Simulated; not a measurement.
Lv, 116 electrons, occupied as [Rn] 5f14 6d10 7s2 7p4 (a chosen configuration; the ground configuration is not known).

Method: Dirac Kohn-Sham, BLYP, spin-unpolarised, spherical densities, point nucleus; open shells fill j = l - 1/2 first; computed with a radial shooting solver on a logarithmic mesh with Libxc functionals.

Energy parts (hartree):
part                        energy
total                  -52517.8371
kinetic                 81613.2674
electron-nucleus      -151737.5407
Hartree                 18371.4764
exchange-correlation     -765.0401

Orbitals (lengths in bohr, moments of r in powers of bohr; r(max) is where P^2 peaks):
orbital  occ.  eigenvalue (hartree)   <1/r>      <r^4>    r(max)
1s1/2       2             -7849.599   215.8  4.739e-08  0.004630
2s1/2       2             -1625.972   58.54  5.528e-06   0.03182
2p1/2       2             -1574.414   57.90  2.863e-06   0.02022
2p3/2       4             -1080.014   30.00  9.988e-06   0.03315
3s1/2       2             -439.0087   19.98  0.0002034   0.09267
3p1/2       2             -416.7263   19.71  0.0001647   0.08424
3p3/2       4             -296.2344   12.28  0.0004041    0.1092
3d3/2       4             -266.5006   12.18  0.0002409   0.08222
3d5/2       6             -247.1705   11.21  0.0002990   0.08810
4s1/2       2             -127.8531   8.352   0.003822    0.2060
4p1/2       2             -117.4226   8.176   0.003694    0.2008
4p3/2       4             -82.67072   5.669   0.007939    0.2461
4d3/2       4             -68.08649   5.502   0.007412    0.2321
4d5/2       6             -62.78286   5.152   0.008825    0.2432
4f5/2       6             -43.69774   4.944   0.007007    0.1977
4f7/2       8             -42.11907   4.814   0.007596    0.2024
5s1/2       2             -34.57696   3.833    0.05395    0.4089
5p1/2       2             -29.95300   3.695    0.05882    0.4128
5p3/2       4             -19.73433   2.729     0.1241    0.4964
5d3/2       4             -13.48611   2.531     0.1583    0.5099
5d5/2       6             -12.09865   2.386     0.1895    0.5324
6s1/2       2              -6.99062   1.729     0.8499    0.7977
6p1/2       2              -5.26705   1.605      1.100    0.8342
5f5/2       6              -4.64048   2.043     0.3503    0.5622
5f7/2       8              -4.32763   1.990     0.3850    0.5740
6p3/2       4              -2.93384   1.196      2.708     1.024
6d3/2       4              -1.01379  0.9563      7.139     1.183
6d5/2       6              -0.81071  0.8875      9.611     1.252
7s1/2       2              -0.74980  0.6689      28.15     1.738
7p1/2       2              -0.35366  0.5474      66.99     1.992
7p3/2       2              -0.12837  0.3615      351.9     2.773

The highest occupied level is 7p3/2 at -3.493 eV. Summed over all electrons, <r^2> = 96.43 bohr^2, which gives a Langevin (diamagnetic) susceptibility term of -76.4 x 10^-6 cm^3/mol.

Time and hardware: the run behind this took 0.2 s on one thread (processor not recorded).
